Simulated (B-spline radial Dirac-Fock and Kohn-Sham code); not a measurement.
# Auger decay of the 1s hole in Lr³⁺

System: the Lr³⁺ ion, configuration [Rn] 5f14.

Input of the calculation (task.json; shells as n, l, electrons):

```json
{"items": [{
  "Z": 103,
  "q": 3,
  "cfg": [[1, 0, 2], [2, 0, 2], [2, 1, 6], [3, 0, 2], [3, 1, 6], [3, 2, 10], [4, 0, 2], [4, 1, 6], [4, 2, 10], [4, 3, 14], [5, 0, 2], [5, 1, 6], [5, 2, 10], [5, 3, 14], [6, 0, 2], [6, 1, 6]],
  "A": 266,
  "rrms": 5.9465,
  "do": ["binding", "quiet", "decay"],
  "holes": ["K", "L1", "L2", "L3", "M1", "M2", "M3", "M4", "M5", "N1", "N2", "N3", "N4", "N5", "N6", "N7"]
}]}
```

Launch: `python xray_run.py task.json out`

These are calculated numbers from an atomic code on a B-spline grid; the model is one-electron (LDA, Dirac) transition rates at Dirac-Fock energies. Kinetic energies are configuration averages from the vacuum level; the two-hole energies are estimated from single-hole states. The rates lack the Breit term, which in heavy atoms raises K-L1L1 and K-L1L2.

```csv
transition,kinetic energy (eV),width (meV),share (%)
K-L1L1,92353.7,301,11.6
K-L1L2,93341.6,528,20.3
K-L1L3,100152.1,192,7.4
K-L2L3,101064.1,398,15.3
K-L3L3,107859.1,105,4.0
K-L1M1,114752.3,126,4.8
K-L1M2,115180.5,126,4.9
K-L2M1,115724.6,88.3,3.4
K-L2M3,117801.5,88.2,3.4
K-L3M2,122916.3,71.3,2.7
```

The listed channels hold 78 % of the non-radiative rate. Summed by principal shells, of 2.60 eV in all: KLL 59.6 %, KLM 26.0 %, KLN 7.1 %, KMM 2.7 %, KLO 1.9 %, KMN 1.5 %.
